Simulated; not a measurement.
One change: `C[SiH](Cl)[SiH2][AlH2]` becomes `C[SiH](Cl)CN`.

PBE0-D4/def2-TZVP geometries, multiplicity 1. Each molecule was computed in one conformer, which needn't be the lowest.

| property | `C[SiH](Cl)[SiH2][AlH2]` |
| --- | --- |
| HOMO energy (PBE0/def2-TZVPP) / eV | -7.01 |
| HOMO energy (PBE/def2-TZVPP) / eV | -6.00 |
| HOMO–LUMO gap (B3LYP/def2-TZVPP) / eV | 5.62 |
| size of the dipole moment (PBE/def2-TZVPP) / D | 2.75 |
| HOMO energy (ωB97M-V/def2-TZVPP) / eV | -8.95 |
| LUMO energy (B3LYP/def2-TZVPP) / eV | -1.20 |

(1) What does the change do to each property? (An estimate is asked.)

## Answers

(1) Computed: 
```csv
property,`C[SiH](Cl)CN`,shift
HOMO energy (PBE0/def2-TZVPP) / eV,-6.97,0.04
HOMO energy (PBE/def2-TZVPP) / eV,-5.48,0.52
HOMO–LUMO gap (B3LYP/def2-TZVPP) / eV,7.22,1.60
size of the dipole moment (PBE/def2-TZVPP) / D,2.23,-0.52
HOMO energy (ωB97M-V/def2-TZVPP) / eV,-9.38,-0.43
LUMO energy (B3LYP/def2-TZVPP) / eV,0.48,1.68
```

Dipoles are sizes alone; their direction can turn.

B3LYP here is the variant with VWN-RPA as its local correlation; programs differ in this.

Positive LUMOs are unbound, so they and the gaps depend on the basis.

Wall-clock times of runs on species here (13 atoms): PBE0-D4/def2-TZVPP single point (2 runs), 3.3 to 4 s each; wB97M-V/def2-TZVPP single point (2 runs), 12 s each; PBE0-D4/def2-TZVP relaxation (2 runs), 26 to 27 s each. They ran on 4 threads of Arm Neoverse V2 or Intel Xeon Platinum 8488C. The hosts were shared, so the times are rough. The program was a development build.
